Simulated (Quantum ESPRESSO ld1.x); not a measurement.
The run below uses ld1.x (Quantum ESPRESSO 7.5).

```
 &input
    atom='Pa',
    iswitch=1,
    rel=1,
    lsd=1,
    dft='SLA-VWN',
    config='[Kr] 4d5',
    verbosity='high',
    prefix='ld1',
    max_out_wfc=37,
    file_charge='ld1.rho',
 /
```

Command: `OMP_NUM_THREADS=1 ld1.x < ld1.in > ld1.out`

Output:

```
     Program LD1 v.7.5 starts

     --------------------------- All-electron run ----------------------------

     scalar relativistic calculation

     atomic number is 91.00
     dft =SLA-VWN   lsd =1 sic =0 latt =0  beta=0.20 tr2=1.0E-14
     Exchange-correlation= SLA-VWN
                           (   1   2   0   0   0   0   0)
     mesh =2141 r(mesh) = 100.39782 a.u. xmin = -8.00 dx = 0.00800
     1 Ry =  13.60569312 eV, c = 137.03599908

     n l     nl                  e(Ry)          e(Ha)          e(eV)
     1 0     1S 1( 1.00)   -8489.119339285   -4244.559669642-115500.3526148
     2 0     2S 1( 1.00)   -1732.058789014    -866.029394507 -23565.8603543
     2 1     2P 1( 3.00)   -1474.940217435    -737.470108717 -20067.5839732
     3 0     3S 1( 1.00)    -569.588890631    -284.794445316  -7749.6516522
     3 1     3P 1( 3.00)    -497.617544528    -248.808772264  -6770.4316035
     4 0     4S 1( 1.00)    -259.252214606    -129.626107303  -3527.3060734
     4 1     4P 1( 3.00)    -233.074938019    -116.537469009  -3171.1460813
     3 2     3D 1( 5.00)    -435.875001565    -217.937500783  -5930.3815113
     4 2     4D 1( 5.00)    -208.655915922    -104.327957961  -2838.9083603
     1 0     1S 2( 1.00)   -8489.094229416   -4244.547114708-115500.0109776
     2 0     2S 2( 1.00)   -1731.529577239    -865.764788620 -23558.6600613
     2 1     2P 2( 3.00)   -1474.475047189    -737.237523595 -20061.2550096
     3 0     3S 2( 1.00)    -569.224978646    -284.612489323  -7744.7003774
     3 1     3P 2( 3.00)    -497.226123684    -248.613061842  -6765.1060516
     4 0     4S 2( 1.00)    -258.036229253    -129.018114626  -3510.7617498
     4 1     4P 2( 3.00)    -231.881632287    -115.940816143  -3154.9103298
     3 2     3D 2( 5.00)    -435.381810508    -217.690905254  -5923.6713051
     4 2     4D 2( 0.00)    -207.455569831    -103.727784915  -2822.5768198

     final scf error:  8.2E-15 reached in  26 iterations

     Etot =  -50818.801711 Ry,  -25409.400856 Ha, -691425.020961 eV
     Total magnetization:    5.00 Bohr mag.

     Ekin =   60150.591709 Ry,   30075.295855 Ha,  818390.491964 eV
     Encl = -120599.840485 Ry,  -60299.920243 Ha,-1640844.420323 eV
     Eh   =   10321.246427 Ry,    5160.623214 Ha,  140427.711534 eV
     Exc  =    -690.799362 Ry,    -345.399681 Ha,   -9398.804134 eV

     normalization and overlap integrals

     s(1S/1S) =  1.000000  <r> =   0.0139  <r2> =    0.0003  r(max) =   0.0083
     s(1S/2S) = -0.052726
     s(1S/3S) = -0.023277
     s(1S/4S) = -0.012881
     s(2S/2S) =  1.000000  <r> =   0.0582  <r2> =    0.0040  r(max) =   0.0491
     s(2S/3S) = -0.015303
     s(2S/4S) = -0.008025
     s(2P/2P) =  1.000000  <r> =   0.0541  <r2> =    0.0036  r(max) =   0.0418
     s(2P/3P) = -0.011592
     s(2P/4P) = -0.005928
     s(3S/3S) =  1.000000  <r> =   0.1489  <r2> =    0.0254  r(max) =   0.1388
     s(3S/4S) = -0.006001
     s(3P/3P) =  1.000000  <r> =   0.1524  <r2> =    0.0269  r(max) =   0.1410
     s(3P/4P) = -0.005073
     s(4S/4S) =  1.000000  <r> =   0.3014  <r2> =    0.1022  r(max) =   0.2968
     s(4P/4P) =  1.000000  <r> =   0.3159  <r2> =    0.1130  r(max) =   0.3113
     s(3D/3D) =  1.000000  <r> =   0.1381  <r2> =    0.0222  r(max) =   0.1145
     s(3D/4D) = -0.003836
     s(4D/4D) =  1.000000  <r> =   0.3142  <r2> =    0.1129  r(max) =   0.3064
     s(1S/1S) =  1.000000  <r> =   0.0139  <r2> =    0.0003  r(max) =   0.0083
     s(1S/2S) = -0.052732
     s(1S/3S) = -0.023281
     s(1S/4S) = -0.012875
     s(2S/2S) =  1.000000  <r> =   0.0582  <r2> =    0.0040  r(max) =   0.0491
     s(2S/3S) = -0.015308
     s(2S/4S) = -0.008022
     s(2P/2P) =  1.000000  <r> =   0.0541  <r2> =    0.0036  r(max) =   0.0418
     s(2P/3P) = -0.011597
     s(2P/4P) = -0.005921
     s(3S/3S) =  1.000000  <r> =   0.1489  <r2> =    0.0254  r(max) =   0.1388
     s(3S/4S) = -0.006000
     s(3P/3P) =  1.000000  <r> =   0.1523  <r2> =    0.0269  r(max) =   0.1410
     s(3P/4P) = -0.005069
     s(4S/4S) =  1.000000  <r> =   0.3015  <r2> =    0.1023  r(max) =   0.2968
     s(4P/4P) =  1.000000  <r> =   0.3162  <r2> =    0.1132  r(max) =   0.3113
     s(3D/3D) =  1.000000  <r> =   0.1380  <r2> =    0.0222  r(max) =   0.1145
     s(3D/4D) = -0.003832
     s(4D/4D) =  1.000000  <r> =   0.3145  <r2> =    0.1131  r(max) =   0.3064

     ------------------------ End of All-electron run ------------------------
```

Run on one thread of a shared host, so times are rough (Intel(R) Xeon(R) Processor @ 2.60GHz): 0.75 s of CPU time, 0.81 s wall, 26 iterations on 2141 mesh points.
